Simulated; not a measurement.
A set of 12 reactions (ligand exchange), with CCSD(T)/CBS values in kJ/mol:

| reaction | ΔE |
| --- | --- |
| `[OH][Ti]([F])([F])[F]` + NH₃ → `[NH2][Ti]([OH])([F])[F]` + H–F | 89.4 |
| `BC(C)=S` + `[OH][Ga]([Cl])[O][SiH3]` → `B[O][Ga]([Cl])[O][SiH3]` + `CC=S` | -93.5 |
| `[F][Al]([F])[Zn][O][SiH3]` + `CNC` → `C[N](C)[Zn][O][SiH3]` + `[F][AlH][F]` | 54.0 |
| `CBC` + `NC=[Se]` → `CBNC=[Se]` + CH₄ | -121.7 |
| `F[SiH2]O[SiH2]F` + `O[SiH2]O` → `O[SiH2]O[SiH2]F` + `O[SiH2]F` | -0.3 |
| `O[Si](O)(F)N[SiH2]Cl` + `C[SeH]` → `C[Se][SiH2]Cl` + `N[Si](O)(O)F` | 1.3 |
| `Br[SiH]1CO1` + `[SiH3]S` → `[SiH3]S[SiH]1CO1` + HBr | 26.1 |
| `[SiH3][CH2][GaH][Cl]` + `NCN` → `NC[NH][GaH][Cl]` + `C[SiH3]` | -48.6 |
| `C[SiH2]B[SiH3]` + `N[SiH3]` → `[SiH3]BN[SiH3]` + `C[SiH3]` | -154.0 |
| `BN[SiH2]F` + `N=CF` → `F/C=N/[SiH2]F` + `BN` | -6.5 |
| `COC#C[SiH3]` + `[OH][Hf]([Cl])([Cl])[Cl]` → `[SiH3][O][Hf]([Cl])([Cl])[Cl]` + `C#COC` | -65.4 |
| `C=CCN[SiH2]Cl` + `C[NH][GeH2][Cl]` → `C[N]([SiH2]Cl)[GeH2][Cl]` + `C=CCN` | 3.7 |

Program: an electronic-structure code. Geometries: PBE0-D4/def2-TZVP. ΔE: electronic, gas phase. CBS: MP2 limit from def2 TZ/QZ plus the TZ coupled-cluster correction, frozen cores. This one scheme is used for every species. DFT in def2-TZVPP. B3LYP here is the variant with VWN-RPA as its local correlation; programs differ in this. def2 core potentials past Kr. For Br, Ga, Ge, Hf, Se, Ti outer-core shells are correlated without core-valence functions, which leaves a few kJ/mol of doubt a bond. Scalar relativity is left out up to krypton. Each species was taken in one conformer, which may not be the lowest. Close contacts that the SMILES don't draw, and that count in the energies: S···B 2.13 Å in `BC(C)=S`.

Problem. Give the mean, mean absolute and largest difference (level minus CCSD(T)/CBS, kJ/mol) for: PBE-D4, r2SCAN-D4, B3LYP-D4, ωB97X-V, ωB97M-V, B2PLYP, r2SCAN, PBE0, HF/def2-TZVPP, CCSD/def2-TZVPP, HF/def2-QZVPP, SCS-MP2/def2-QZVPP, MP2/CBS(def2), CCSD/CBS(def2). (Estimate.)

Solution. Computed: 
```
             level  mean  mean absolute  largest
            PBE-D4   5.6            8.9     27.8
         r2SCAN-D4   4.4            6.4     19.8
          B3LYP-D4   1.1            3.9     11.9
           ωB97X-V   3.0            4.0     18.0
           ωB97M-V   2.9            4.3     13.8
            B2PLYP   1.0            4.1     14.3
            r2SCAN   4.9            6.8     20.6
              PBE0   6.0            7.9     17.4
     HF/def2-TZVPP   1.5           11.2    -40.1
   CCSD/def2-TZVPP  -0.1            3.3    -11.3
     HF/def2-QZVPP   1.3           11.6    -41.3
SCS-MP2/def2-QZVPP  -1.8            3.5     -9.0
     MP2/CBS(def2)  -1.7            3.1    -10.1
    CCSD/CBS(def2)   0.5            2.1     -7.0
```

The largest T1 diagnostic in the set is 0.024, for `[NH2][Ti]([OH])([F])[F]` (customary mark 0.02).

CCSD(T)/CBS is a level of theory with its own doubt, and the functionals carry their triple-zeta basis error, so these figures describe this set and don't rank the functionals.

Wall times of runs on species here (2 to 15 atoms): PBE-D4/def2-TZVPP single point (47 runs), 0.2 to 23 s each on 2 to 4 threads, plus one NVIDIA H100 GPU for 7 of the runs; B3LYP-D4/def2-TZVPP single point (47 runs), 0.25 to 16 s each on 2 to 4 threads, plus one NVIDIA H100 GPU for 7 of the runs; B97M-V/def2-TZVPP single point (39 runs), 0.45 to 22 s each on 2 to 4 threads, plus one NVIDIA H100 GPU for 4 of the runs; CCSD(T)/def2-QZVPP single point (9 runs), 0.75 s to 5.7 min each on 2 to 4 threads, plus one NVIDIA H100 GPU for 2 of the runs; PBE0-D4/def2-TZVP relaxation (47 runs), 0.76 s to 2.1 min each on 2 to 4 threads, plus one NVIDIA H100 GPU for 8 of the runs; PBE0-D4/def2-TZVP vibrational analysis (38 runs), 1.2 s to 7.5 min each on 2 to 4 threads, plus one NVIDIA H100 GPU for 4 of the runs. They ran on various AMD EPYC, Arm Neoverse and Intel Xeon processors (where recorded). Some hosts and some GPUs were shared, so the times are rough. The program was a development build.
